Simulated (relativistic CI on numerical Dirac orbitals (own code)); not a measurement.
**Cf⁶¹⁺: computed level list**

Method of calculation: Dirac-Coulomb-Breit CI, orbitals from a KLI potential per configuration, QED by a radiative potential, unscaled Slater integrals (own radial code, finite nucleus).

CI space (outside the closed core [Ar] 3d10): 4s2 4p6 4d, 4s2 4p6 4f, 4s2 4p5 4d2, 4s2 4p5 4d 4f, 4s 4p6 4d2, 4s 4p6 4d 4f, 4s2 4p6 5s, 4s2 4p6 5p, 4p6 4d3, 4p5 4d4, 4p5 4d3 4f, 4s 4p6 4f2, 4s 4p5 4f3, 4p6 4f3. Double excitations out of closed p, d and f shells are left out; levels of such configurations are missing from the list, as are those of other unlisted configurations, and high levels can miss mixing partners.

The lowest level is 4s2 4p6 4d 2D_3/2, with 100 % of that term; Hund's rules for 4s2 4p6 4d give 2D with J = 3/2, in agreement.

```
No.  Configuration  Term     J   E (eV)    %  Next component (%)  Landé g  Lifetime (s)
  1     4s2 4p6 4d    2D   3/2    0.000  100                        0.789              
  2     4s2 4p6 4d    2D   5/2   83.888  100                        1.191      3.03e-07
  3    4s2 4p5 4d2   4D°   3/2  243.379   36              26 4F°    0.949      1.33e-10
  4    4s2 4p5 4d2   4D°   1/2  246.317   79              19 2P°    0.167      2.48e-11
  5    4s2 4p5 4d2   4F°   5/2  249.100   33              24 2D°    1.002      4.29e-11
  6    4s2 4p5 4d2   2G°   7/2  250.635   35              28 4G°    1.017      6.23e-08
  7    4s2 4p5 4d2   2P°   3/2  264.049   35              20 4P°    1.316      1.37e-10
  8    4s2 4p5 4d2   4D°   5/2  322.600   47              21 4P°    1.273      9.99e-10
  9    4s2 4p5 4d2   4G°   9/2  327.022   69              20 2G°    1.166      2.39e-07
 10    4s2 4p5 4d2   4F°   7/2  328.566   42              32 4D°    1.244      4.44e-11
 11    4s2 4p5 4d2   4D°   3/2  331.854   47              34 2D°    1.096      2.31e-11
 12    4s2 4p5 4d2   4P°   5/2  332.411   37              34 2F°    1.200      4.61e-11
 13    4s2 4p5 4d2   2H°  11/2  333.906   74              26 4G°    1.129      2.27e-04
 14    4s2 4p5 4d2   2G°   7/2  334.874   45              30 2F°    1.067      1.50e-09
 15    4s2 4p5 4d2   2S°   1/2  338.336   35              30 4P°    1.626      2.43e-08
 16    4s2 4p5 4d2   2F°   7/2  342.229   33              32 2G°    1.127      1.50e-10
 17    4s2 4p5 4d2   4D°   5/2  342.746   46              40 2D°    1.233      5.58e-11
 18    4s2 4p5 4d2   4S°   3/2  344.988   37              29 2D°    1.457      9.96e-11
 19    4s2 4p5 4d2   2G°   9/2  346.083   64              20 2H°    1.093      5.01e-06
 20    4s2 4p5 4d2   2F°   5/2  351.864   51   36 4s2 4p6 4f 2F°    0.877      1.69e-12
 21    4s2 4p5 4d2   2D°   3/2  365.100   45              26 4F°    0.865      3.76e-13
 22    4s2 4p5 4d2   2P°   1/2  373.740   74              20 4D°    0.634      3.04e-13
 23     4s2 4p6 4f   2F°   7/2  399.135   72  14 4s2 4p5 4d2 2F°    1.164      1.75e-11
 24     4s2 4p6 4f   2F°   5/2  400.811   62  28 4s2 4p5 4d2 2F°    0.867      2.19e-13
 25    4s2 4p5 4d2   4G°  11/2  410.402   74              26 2H°    1.216      1.70e-07
 26    4s2 4p5 4d2   2D°   5/2  415.029   52              19 2F°    1.206      9.94e-11
 27    4s2 4p5 4d2   4F°   9/2  417.830   51              42 2G°    1.200      1.48e-07
 28    4s2 4p5 4d2   2F°   7/2  423.733   45              37 4D°    1.227      5.86e-12
 29    4s2 4p5 4d2   2P°   1/2  424.086   59              27 2S°    1.106      6.03e-11
 30    4s2 4p5 4d2   2P°   3/2  438.942   56              23 2D°    1.280      1.74e-09
 31    4s2 4p5 4d2   2F°   7/2  444.032   38              23 4D°    1.145      4.63e-13
 32    4s2 4p5 4d2   2P°   3/2  453.949   55              17 2D°    1.282      3.55e-13
 33    4s2 4p5 4d2   2D°   5/2  456.938   56              14 2F°    1.161      2.63e-13
 34  4s2 4p5 4d 4f    4G   5/2  607.530   84               12 2F    0.619      1.26e-11
 35  4s2 4p5 4d 4f    2I  11/2  618.579   46               33 4I    0.966      2.58e-11
 36  4s2 4p5 4d 4f    4G   7/2  619.050   40               32 4H    0.886      6.82e-12
 37  4s2 4p5 4d 4f    4F   3/2  621.744   36               26 2D    0.835      1.16e-12
 38  4s2 4p5 4d 4f    4D   1/2  622.807   64               31 2P    0.295      1.06e-12
 39  4s2 4p5 4d 4f    2D   5/2  624.180   29               27 4F    1.023      1.24e-12
 40  4s2 4p5 4d 4f    4H   9/2  624.288   32               29 2H    0.918      2.60e-11
 41  4s2 4p5 4d 4f    2F   7/2  627.669   31               27 2G    1.020      1.21e-12
 42  4s2 4p5 4d 4f    4F   3/2  630.599   67               16 4D    0.609      5.78e-13
 43  4s2 4p5 4d 4f    4F   5/2  632.295   36               25 4G    0.922      5.37e-13
 44  4s2 4p5 4d 4f    2H   9/2  637.760   38               29 4H    0.993      4.72e-13
 45  4s2 4p5 4d 4f    4G   7/2  639.394   33               24 2G    0.966      4.57e-13
```

Energies count from the lowest computed level; ° marks odd parity; lifetimes are radiative, by E1, M1, E2, M2, E3 decay to levels of this space only.

The mean weight of the leading LS term, summed over parents, in these 45 levels is 51 %, and that of the leading jj configuration (from the same eigenvectors) 95 %, so jj coupling describes them better and the LS labels are nominal.

At this charge energies of transitions that change n are usually good to better than 1 %, and those within a shell (Δn = 0) to a few per cent.

LS names give the leading component of a level, which can be under half, so a name can repeat, a term be missing and a line seem to break the LS rules.

Time and hardware: the calculation behind this took 2.6 s of wall time on one thread of Arm Neoverse N1. The host was shared with other jobs, which can slow a run.
